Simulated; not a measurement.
A set of 12 reactions (ligand exchange), with CCSD(T)/CBS values in kJ/mol:

```json
{"reaction": "`O[SiH]1C=C1[SiH3]` + `C[SeH]` → `C[Se][SiH3]` + `O[SiH]1C=C1`", "ΔE": "-43.8"}
{"reaction": "`[SiH3]C(Cl)Br` + `[OH][GeH2][O][SiH3]` → `[SiH3][O][GeH2][O][SiH3]` + `ClCBr`", "ΔE": "-105.6"}
{"reaction": "`BC[SiH](C)F` + HBr → `C[SiH](F)Br` + `BC`", "ΔE": "-83.6"}
{"reaction": "`BN(C)CC` + `N#CO` → `BOC#N` + `CCNC`", "ΔE": "30.8"}
{"reaction": "`O[SiH2][SiH2][SiH2]Cl` + `BN[SiH3]` → `BN([SiH3])[SiH2]Cl` + `O[SiH2][SiH3]`", "ΔE": "-49.6"}
{"reaction": "`OC[SiH](O)F` + HI → `O[SiH](F)I` + CH₃OH", "ΔE": "-98.1"}
{"reaction": "`F/C(S)=C\\[SiH3]` + `O[SiH2][SeH]` → `O[SiH2][Se][SiH3]` + `C=C(F)S`", "ΔE": "-56.8"}
{"reaction": "`O=C(S)[NH][GeH3]` + `NC#CO` → `NC#C[O][GeH3]` + `NC(=O)S`", "ΔE": "-4.1"}
{"reaction": "`B[Si](F)(Cl)O[SiH3]` + `S[CH2][GeH3]` → `BS[CH2][GeH3]` + `F[SiH](Cl)O[SiH3]`", "ΔE": "-133.6"}
{"reaction": "`[GeH3][GeH3]` + `O[SiH](F)F` → `F[SiH](F)[O][GeH3]` + GeH₄", "ΔE": "-7.4"}
{"reaction": "`F/C=C(\\[SiH3])S` + `N[SiH2]F` → `F[SiH2]N[SiH3]` + `F/C=C\\S`", "ΔE": "-57.2"}
{"reaction": "`C=C[C](=C)[AlH2]` + `O[SiH2]O` → `O[SiH2][O][AlH2]` + `C=CC=C`", "ΔE": "-159.4"}
```

Computed with an electronic-structure code on PBE0-D4/def2-TZVP structures; ΔE is electronic, products minus reactants. CBS: MP2 limit from def2 TZ/QZ plus the TZ coupled-cluster correction, frozen cores. This one scheme is used for every species. Double bonds are as drawn, so ΔE can hold a change between cis and trans. Functionals use def2-TZVPP. B3LYP here is the variant with VWN-RPA as its local correlation; programs differ in this. Elements past krypton have def2 core potentials. For Br, Ge, I, Se outer-core shells are correlated without core-valence functions, which leaves a few kJ/mol of doubt a bond. Scalar relativity is left out up to krypton. Each species was taken in one conformer, which may not be the lowest.

Question: Give the mean, mean absolute and largest difference (level minus CCSD(T)/CBS, kJ/mol) for: r2SCAN-D4, PBE0-D4, B3LYP-D4, ωB97X-V, B2PLYP, PBE, MP2/def2-TZVPP, SCS-MP2/def2-TZVPP, CCSD/def2-TZVPP, HF/def2-QZVPP, MP2/def2-QZVPP, SCS-MP2/def2-QZVPP, HF/CBS(def2), CCSD/CBS(def2). (Best estimate.)

Answer: the program gave:
```json
{"level": "r2SCAN-D4", "mean": "0.8", "mean absolute": "2.8", "largest": "8.8"}
{"level": "PBE0-D4", "mean": "3.9", "mean absolute": "4.2", "largest": "15.3"}
{"level": "B3LYP-D4", "mean": "0.1", "mean absolute": "3.2", "largest": "-5.7"}
{"level": "ωB97X-V", "mean": "0.7", "mean absolute": "3.0", "largest": "-6.0"}
{"level": "B2PLYP", "mean": "-1.6", "mean absolute": "3.8", "largest": "-6.5"}
{"level": "PBE", "mean": "6.5", "mean absolute": "7.5", "largest": "25.8"}
{"level": "MP2/def2-TZVPP", "mean": "-1.5", "mean absolute": "2.6", "largest": "-8.7"}
{"level": "SCS-MP2/def2-TZVPP", "mean": "-2.9", "mean absolute": "4.3", "largest": "-11.9"}
{"level": "CCSD/def2-TZVPP", "mean": "-0.1", "mean absolute": "4.0", "largest": "8.1"}
{"level": "HF/def2-QZVPP", "mean": "-12.3", "mean absolute": "15.3", "largest": "-30.3"}
{"level": "MP2/def2-QZVPP", "mean": "-2.6", "mean absolute": "3.0", "largest": "-8.7"}
{"level": "SCS-MP2/def2-QZVPP", "mean": "-3.9", "mean absolute": "4.4", "largest": "-11.0"}
{"level": "HF/CBS(def2)", "mean": "-12.5", "mean absolute": "15.4", "largest": "-30.6"}
{"level": "CCSD/CBS(def2)", "mean": "-1.4", "mean absolute": "2.1", "largest": "-4.2"}
```

The largest T1 diagnostic in the set is 0.016, for `BOC#N` (customary mark 0.02).

CCSD(T)/CBS is a level of theory with its own doubt, and the functionals carry their triple-zeta basis error, so these figures describe this set and don't rank the functionals.

Wall times of runs on species here (2 to 15 atoms): PBE0-D4/def2-TZVPP single point (48 runs), 0.35 to 10 s each on 2 to 8 threads; B3LYP-D4/def2-TZVPP single point (48 runs), 0.4 to 17 s each on 2 to 8 threads; wB97X-V/def2-TZVPP single point (48 runs), 0.9 to 20 s each on 2 to 8 threads; MP2/def2-QZVPP single point (40 runs), 4.7 to 73 s each on 2 to 8 threads; PBE0-D4/def2-TZVP relaxation (47 runs), 2 s to 2.4 min each on 2 to 8 threads, plus one NVIDIA H100 GPU for one of the runs; PBE0-D4/def2-TZVP vibrational analysis (37 runs), 3.5 s to 17 min each on 2 to 8 threads, plus one NVIDIA H100 GPU for one of the runs. They ran on various AMD EPYC, Arm Neoverse and Intel Xeon processors (where recorded). Some hosts and some GPUs were shared, and the program was a development build.
